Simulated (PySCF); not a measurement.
Isomers of C3H10OS2Si2.

All values: PBE0/pcSseg-1 (PySCF) at GFN2-xTB geometries, gas phase, one conformer each.

(1) Rank by the lowest Hirshfeld charge on any atom, lowest value first.
A. `[SiH3:1][CH2:2][SiH2:3][O:4][C:5](=[S:6])[CH2:7][SH:8]` with Si1–C2–Si3–O4 169°, C2–Si3–O4–C5 71°, Si3–O4–C5–S6 0°, O4–C5–C7–S8 -89°, C5–C7–S8–H -63°
B. `[CH3:1][C:2](=[S:3])[CH2:4][Si@@H:5]([OH:6])[SiH2:7][SH:8]` with C1–C2–C4–Si5 99°, C2–C4–Si5–O6 -67°, C4–Si5–O6–H 174°, C4–Si5–Si7–S8 169°, Si5–Si7–S8–H -65°
C. `[CH3:1][C:2](=[S:3])[O:4][SiH2:5][CH2:6][S:7][SiH3:8]` with C1–C2–O4–Si5 -179°, C2–O4–Si5–C6 -179°, O4–Si5–C6–S7 -179°, Si5–C6–S7–Si8 -175°

(2) Rank by dipole moment, highest first.
A. `[CH3:1][C:2](=[S:3])[O:4][SiH2:5][S:6][CH2:7][SiH3:8]` with C1–C2–O4–Si5 -23°, C2–O4–Si5–S6 -56°, O4–Si5–S6–C7 -28°, Si5–S6–C7–Si8 -70°
B. `[SiH3:1][CH2:2][SiH2:3][O:4][C:5](=[S:6])[CH2:7][SH:8]` with Si1–C2–Si3–O4 169°, C2–Si3–O4–C5 71°, Si3–O4–C5–S6 0°, O4–C5–C7–S8 -89°, C5–C7–S8–H -63°
C. `[CH3:1][C:2](=[S:3])[CH2:4][Si@@H:5]([OH:6])[SiH2:7][SH:8]` with C1–C2–C4–Si5 99°, C2–C4–Si5–O6 -67°, C4–Si5–O6–H 174°, C4–Si5–Si7–S8 169°, Si5–Si7–S8–H -65°

## Answers

(1) B (-0.293 e), A (-0.249 e), C (-0.167 e).

(2) C (3.52 D), A (2.25 D), B (1.76 D).

All values together:

```
                  SMILES  μ (D)  HOMO (eV)  LUMO (eV)  lowest IAO charge (e)  highest IAO charge (e)  lowest Hirshfeld charge (e)  highest Hirshfeld charge (e)
   CC(=S)O[SiH2]CS[SiH3]   3.67      -6.80      -1.53             -0.641 (C)             +0.984 (Si)                 -0.167 (O/C)                   +0.372 (Si)
CC(=S)C[Si@@H](O)[SiH2]S   3.52      -6.46      -2.11             -0.791 (O)             +0.899 (Si)                   -0.293 (O)                   +0.342 (Si)
   [SiH3]C[SiH2]OC(=S)CS   1.76      -6.83      -1.85             -0.842 (C)             +0.974 (Si)                   -0.249 (C)                   +0.397 (Si)
   CC(=S)O[SiH2]SC[SiH3]   2.25      -6.54      -1.75             -0.609 (C)             +0.900 (Si)                   -0.172 (S)                   +0.387 (Si)
```

Conformers: `[CH3:1][C:2](=[S:3])[O:4][SiH2:5][CH2:6][S:7][SiH3:8]` with C1–C2–O4–Si5 -179°, C2–O4–Si5–C6 -179°, O4–Si5–C6–S7 -179°, Si5–C6–S7–Si8 -175°; `[CH3:1][C:2](=[S:3])[CH2:4][Si@@H:5]([OH:6])[SiH2:7][SH:8]` with C1–C2–C4–Si5 99°, C2–C4–Si5–O6 -67°, C4–Si5–O6–H 174°, C4–Si5–Si7–S8 169°, Si5–Si7–S8–H -65°; `[SiH3:1][CH2:2][SiH2:3][O:4][C:5](=[S:6])[CH2:7][SH:8]` with Si1–C2–Si3–O4 169°, C2–Si3–O4–C5 71°, Si3–O4–C5–S6 0°, O4–C5–C7–S8 -89°, C5–C7–S8–H -63°; `[CH3:1][C:2](=[S:3])[O:4][SiH2:5][S:6][CH2:7][SiH3:8]` with C1–C2–O4–Si5 -23°, C2–O4–Si5–S6 -56°, O4–Si5–S6–C7 -28°, Si5–S6–C7–Si8 -70°.

Timing: 4 timed runs behind this (PBE0/pcSseg-1 NMR shielding; inputs of 18 atoms) took 58 s to 1.8 min of wall time each, on one thread of Arm Neoverse N1 or Arm Neoverse V2. The hosts were shared, so the times are rough.
